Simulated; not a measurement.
Reactions of C2H6FInS (`C[CH2][In]([F])[SH]`).

Gas-phase electronic energies from the program, PBE0-D4/def2-TZVP geometries. CBS: MP2 limit from def2 TZ/QZ plus the TZ coupled-cluster correction, frozen cores. This one scheme is used for every species. DFT in def2-TZVPP. def2 core potentials past Kr. For Ge, In, Sn, Te outer-core shells are correlated without core-valence functions, which leaves a few kJ/mol of doubt a bond. Scalar relativity is left out up to krypton. Each species was taken in one conformer, which may not be the lowest. Close contacts that the SMILES don't draw, and that count in the energies: S···B 2.35 Å in `CB(C)CS`.

```tsv
reaction	HF/CBS(def2) (kcal/mol)	PBE-D4 (kcal/mol)	CCSD(T)/CBS(def2) (kcal/mol)
`C[CH2][In]([F])[SH]` + `OB(O)S` → `CCSB(O)O` + `[F][InH][SH]`	3.0	3.6	5.1
`C[CH2][In]([F])[SH]` + `C[S][GeH3]` → `C[CH2][InH][F]` + `SC[S][GeH3]`	38.6	34.1	35.6
`C[CH2][In]([F])[SH]` + H₂Te → `CC[TeH]` + `[F][InH][SH]`	2.5	3.6	3.7
`C[CH2][In]([F])[SH]` + H₂O → `[OH][In]([F])[SH]` + ethane	-13.5	-9.0	-8.7
`C[CH2][In]([F])[SH]` + `CB(C)CCl` → `C[CH2][In]([F])[Cl]` + `CB(C)CS`	-10.4	-12.0	-11.6
`C[CH2][In]([F])[SH]` + HCl → `C[CH2][In]([F])[Cl]` + H₂S	-10.5	-5.8	-6.4
`C[CH2][In]([F])[SH]` + `C[CH2][Zn][NH2]` → `C[CH2][In]([F])[CH2]C` + `[NH2][Zn][SH]`	-3.1	-1.1	-3.2
`C[CH2][In]([F])[SH]` + `C[N](C)[Sn][OH]` → `C[N](C)[In]([F])[SH]` + `C[CH2][Sn][OH]`	13.1	16.6	14.7
`C[CH2][In]([F])[SH]` + dimethylamine → `C[N](C)[In]([F])[SH]` + ethane	-5.3	-3.9	-6.0
`C[CH2][In]([F])[SH]` + dimethylamine → `C[CH2][In]([SH])[N](C)C` + H–F	23.5	16.2	13.2
```

Largest T1 diagnostic: 0.017, for `C[N](C)[Sn][OH]`.

Wall-clock times of runs on species here (2 to 19 atoms): PBE-D4/def2-TZVPP single point (26 runs), 0.2 to 20 s each on 2 to 4 threads, plus one NVIDIA H100 GPU for 4 of the runs; PBE0-D4/def2-TZVP vibrational analysis (19 runs), 0.8 s to 6.2 min each on 2 to 4 threads, plus one NVIDIA H100 GPU for 2 of the runs. They ran on various AMD EPYC, Arm Neoverse and Intel Xeon processors (where recorded). Some hosts and some GPUs were shared, and the program was a development build.
